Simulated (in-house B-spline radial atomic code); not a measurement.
## Rn53+: [Ar] 3d10 4s2 4p3

Method: Dirac-Hartree-Fock, average of configuration, Fermi nucleus of rms radius 5.6915 fm. Calculated with an all-electron radial atomic-structure program (B-spline basis).

Effective charges: Z_r = [3n² - l(l+1)]/(2<r>) from the radius, Z_e = n√(-2ε) from the energy, and Slater's rules. Values are occupation-weighted means over j. An effective charge above Z reflects the relativistic contraction of the inner shells.

| shell | electrons | ε (eV) | <r> (bohr) | Z_r | Z_e | Slater |
| --- | --- | --- | --- | --- | --- | --- |
| 1s | 2 | -102040 | 0.01504 | 99.72 | 86.60 | 85.70 |
| 2s | 2 | -21118 | 0.06239 | 96.17 | 78.79 | 81.85 |
| 2p | 6 | -18564 | 0.05723 | 87.36 | 73.88 | 81.85 |
| 3s | 2 | -7319.6 | 0.1596 | 84.60 | 69.58 | 74.75 |
| 3p | 6 | -6566.8 | 0.161 | 77.66 | 65.91 | 74.75 |
| 3d | 10 | -5776 | 0.1466 | 71.63 | 61.81 | 64.85 |
| 4s | 2 | -3506.5 | 0.3193 | 75.17 | 64.22 | 59.30 |
| 4p | 3 | -3226.7 | 0.3292 | 69.86 | 61.60 | 59.30 |

The least bound orbital is 4p3/2 at -3154 eV, and it is also the most diffuse (<r> = 0.3367 bohr).

Spin-orbit splittings of the orbital energies (j = l + 1/2 above j = l - 1/2 when positive): 2p 2763 eV, 3p 657.4 eV, 3d 137.9 eV, 4p 218.4 eV.

For the 1s electron the small component carries 10.9 % of the norm, the zero-frequency Breit interaction raises the level by 403 eV, self-energy by 267.8 eV, and vacuum polarisation lowers it by 60.72 eV.

The density falls to 0.001 bohr⁻³ at 0.8327 bohr; Σ<r²> = 1.1219 bohr² gives, by the non-relativistic formula and without the paramagnetism of open shells, a Langevin diamagnetic susceptibility of -0.8886×10⁻⁶ cm³/mol.

Time and hardware: a run of the calculation behind this took 0.63 s (wall time) on one thread (processor not recorded).
